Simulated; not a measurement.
Reactions of FH₃SeSi₂ (`F[SiH]1[SiH2][Se]1`).

Isolated molecules relaxed with PBE0-D4/def2-TZVP; ΔE leaves out vibrations. CCSD(T)/CBS is the MP2 limit (def2-TZVPP, def2-QZVPP) plus CCSD(T) − MP2 in def2-TZVPP, frozen cores. This one scheme is used for every species, atoms too. DFT in def2-TZVPP. Open shells (•) are unrestricted, without spin–orbit coupling. Spin–orbit coupling would lower the free atoms: a little for F, Si; clearly for Se. Bonds to Ge, Se are less sure, by a few kJ/mol each and by 10 to 20 or more in all where they break to atoms, as the def2 sets lack core-valence functions. Scalar relativity is left out up to krypton. One conformer a species, not always the lowest.

```json
{"reaction": "`F[SiH]1[SiH2][Se]1` → F• + 3 H• + Se• + 2 Si•", "ωB97X-V (kJ/mol)": "2254", "CCSD(T)/CBS(def2) (kJ/mol)": "2249"}
{"reaction": "`F[SiH]1[SiH2][Se]1` + CH₄ → `C[SiH]1[SiH2][Se]1` + H–F", "ωB97X-V (kJ/mol)": "128", "CCSD(T)/CBS(def2) (kJ/mol)": "122"}
{"reaction": "`F[SiH]1[SiH2][Se]1` + `C#[C][GeH2][SiH3]` → `[SiH2]1[SiH2][Se]1` + `FC#[C][GeH2][SiH3]`", "ωB97X-V (kJ/mol)": "246", "CCSD(T)/CBS(def2) (kJ/mol)": "264"}
{"reaction": "`F[SiH]1[SiH2][Se]1` + `C=NC(=C)C` → `C[SiH]1[SiH2][Se]1` + `C=NC(=C)F`", "ωB97X-V (kJ/mol)": "140", "CCSD(T)/CBS(def2) (kJ/mol)": "149"}
{"reaction": "`F[SiH]1[SiH2][Se]1` + fluoromethane → `FC[SiH]1[SiH2][Se]1` + H–F", "ωB97X-V (kJ/mol)": "144", "CCSD(T)/CBS(def2) (kJ/mol)": "139"}
{"reaction": "`F[SiH]1[SiH2][Se]1` + H₂ → `[SiH2]1[SiH2][Se]1` + H–F", "ωB97X-V (kJ/mol)": "105", "CCSD(T)/CBS(def2) (kJ/mol)": "102"}
```

Largest T1 diagnostic: 0.013, for `C=NC(=C)F`.

Wall times of runs on species here (2 to 12 atoms): CCSD(T)/def2-QZVPP single point (4 runs), 0.15 to 16 s each on 2 threads; wB97X-V/def2-TZVPP single point (12 runs), 0.15 to 35 s each on 2 to 4 threads; MP2/def2-QZVPP single point (8 runs), 17 to 77 s each on 2 to 4 threads; CCSD(T)/def2-TZVPP single point (12 runs), 0.1 s to 4.1 min each on 2 to 4 threads. They ran on various Arm Neoverse and Intel Xeon processors (where recorded). Some hosts were shared with other jobs. The program was a development build.
